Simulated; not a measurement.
Reactions of CH₃CdClO (`C[O][Cd][Cl]`).

Gas-phase electronic energies from the program, PBE0-D4/def2-TZVP geometries. CBS: MP2 limit from def2 TZ/QZ plus the TZ coupled-cluster correction, frozen cores. This one scheme is used for every species. Functionals use def2-TZVPP. Elements past krypton have def2 core potentials. For Cd, Ge, Sn outer-core shells are correlated without core-valence functions, which leaves a few kJ/mol of doubt a bond. Scalar relativity is left out up to krypton. Each species was taken in one conformer, which may not be the lowest.

| reaction | CCSD(T)/CBS(def2) (kcal/mol) |
| --- | --- |
| `C[O][Cd][Cl]` + `[OH][GeH3]` → `C[O][GeH3]` + `[OH][Cd][Cl]` | -3.0 |
| `C[O][Cd][Cl]` + CH₃SH → `C[S][Cd][Cl]` + CH₃OH | -20.9 |
| `C[O][Cd][Cl]` + `N=S=O` → `CN=S=O` + `[OH][Cd][Cl]` | -12.6 |
| `C[O][Cd][Cl]` + `COB(Cl)Cl` → `[Cl][Cd][Cl]` + `COB(Cl)OC` | -41.9 |
| `C[O][Cd][Cl]` + CH₄ → `[CH3][Cd][Cl]` + CH₃OH | 1.3 |
| `C[O][Cd][Cl]` + `B[SiH2]CS` → `[SH][Cd][Cl]` + `B[SiH2]COC` | ? |
| `C[O][Cd][Cl]` + `C[S][Sn][S]C` → `C[S][Cd][Cl]` + `C[O][Sn][S]C` | ? |

(1) Fill in the missing values. (Best estimate.)

Largest T1 diagnostic: 0.020, for `N=S=O`.

## Answers

(1) The calculation gave: `C[O][Cd][Cl]` + `B[SiH2]CS` → `[SH][Cd][Cl]` + `B[SiH2]COC`: -15.0 kcal/mol; `C[O][Cd][Cl]` + `C[S][Sn][S]C` → `C[S][Cd][Cl]` + `C[O][Sn][S]C`: -13.7 kcal/mol.

Wall-clock times of runs on species here: PBE0-D4/def2-TZVP vibrational analysis (17 runs), 1.7 s to 3.8 min each. They ran on 2 to 4 threads of various AMD EPYC, Arm Neoverse and Intel Xeon processors (where recorded), plus one NVIDIA H100 GPU for one of the runs. Some shared hosts and GPUs; development build.
